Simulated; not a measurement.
Program: an electronic-structure code. Geometries: PBE0-D4/def2-TZVP. ΔE: electronic, gas phase. CCSD(T)/CBS adds triple-zeta CCSD(T) − MP2 to the extrapolated MP2 energy (def2 sets, frozen cores). This one scheme is used for every species. Functionals use def2-TZVPP. B3LYP here is the variant with VWN-RPA as its local correlation; programs differ in this. One conformer a species, not always the lowest.

Consider the ligand exchange at the Al–C bond: `C#CO[CH2][AlH][CH3]` + H₂S → `[CH3][AlH][SH]` + `C#COC`.

`C#CO[CH2][AlH][CH3]`:

Cartesian coordinates in Å:
```
C 1.239 -1.397 0.815
C 0.242 -1.141 1.461
O -0.871 -0.779 1.955
C -1.589 -0.125 0.792
Al -0.193 -0.237 -0.707
C 0.799 1.398 -1.123
H 2.177 -1.738 0.444
H -2.504 -0.705 0.670
H -1.848 0.871 1.155
H -0.438 -1.359 -1.810
H 1.051 1.969 -0.225
H 1.730 1.189 -1.657
H 0.205 2.053 -1.770
```

H₂S:

```xyz
3

S    -0.209    0.273    0.515
H     0.480    0.705   -0.551
H    -0.271   -0.978    0.036
```

`[CH3][AlH][SH]`:

Cartesian coordinates in Å:
```
C -1.284 0.377 -0.281
Al 0.437 -0.152 0.450
S 2.085 -0.514 -0.943
H -2.060 -0.346 -0.008
H -1.270 0.459 -1.370
H -1.600 1.343 0.127
H 0.733 -0.342 1.995
H 2.958 -0.825 0.030
```

`C#COC`:

Cartesian coordinates in Å:
```
C -1.298 1.509 0.623
C -0.305 0.838 0.560
O 0.775 0.133 0.513
C 0.745 -0.948 -0.427
H -2.169 2.112 0.690
H -0.057 -1.643 -0.172
H 1.712 -1.440 -0.350
H 0.597 -0.560 -1.437
```

Task: Is it downhill or uphill in electronic energy at CCSD(T)/CBS, and by how much? (Best estimate.)

Result: the program gave: Downhill: ΔE = -1.12 eV.

Task: What do these levels give: PBE-D4, r2SCAN-D4, PBE0-D4, B2PLYP, r2SCAN, B3LYP, CCSD/def2-TZVPP, HF/def2-QZVPP, MP2/def2-QZVPP, HF/CBS(def2), MP2/CBS(def2), CCSD/CBS(def2)? (Estimate.)

Result: The calculation gave: PBE-D4 -1.05, r2SCAN-D4 -1.07, PBE0-D4 -1.09, B2PLYP -1.21, r2SCAN -1.09, B3LYP -1.26, CCSD/def2-TZVPP -1.16, HF/def2-QZVPP -1.43, MP2/def2-QZVPP -1.14, HF/CBS(def2) -1.42, MP2/CBS(def2) -1.15, CCSD/CBS(def2) -1.18 eV.

Largest T1 diagnostic among the species: 0.013.

From PBE to PBE0 (25 % exact exchange), in def2-TZVPP and without D4, ΔE moves by −0.04 eV. In def2-TZVPP, CCSD(T) changes the Hartree–Fock value by +0.34 eV (the triples alone add +0.06 eV) and MP2 changes it by +0.31 eV. The D4 term adds +0.09 eV with B3LYP and +0.05 eV with PBE0; it sums over pairs of atoms, weighted by their polarisabilities, and B3LYP, whose exchange is more repulsive, gets the larger term.

Wall times of runs on species here (3 to 13 atoms): PBE0-D4/def2-TZVPP single point (4 runs), 0.25 to 4.7 s each on 2 to 4 threads; PBE-D4/def2-TZVPP single point (4 runs), 0.2 to 5.5 s each on 2 to 4 threads; CCSD(T)/def2-QZVPP single point (3 runs), 8 to 71 s each on 2 threads, plus one NVIDIA H100 GPU for 2 of the runs; PBE0-D4/def2-TZVP relaxation (4 runs), 0.6 to 60 s each on 2 to 4 threads; PBE0-D4/def2-TZVP vibrational analysis (2 runs), 2.9 s to 2.4 min each on 2 threads; CCSD(T)/def2-TZVPP single point (4 runs), 0.3 s to 17 min each on 2 to 4 threads. The processor was Arm Neoverse V1 (where recorded). Some hosts and some GPUs were shared, and the program was a development build.
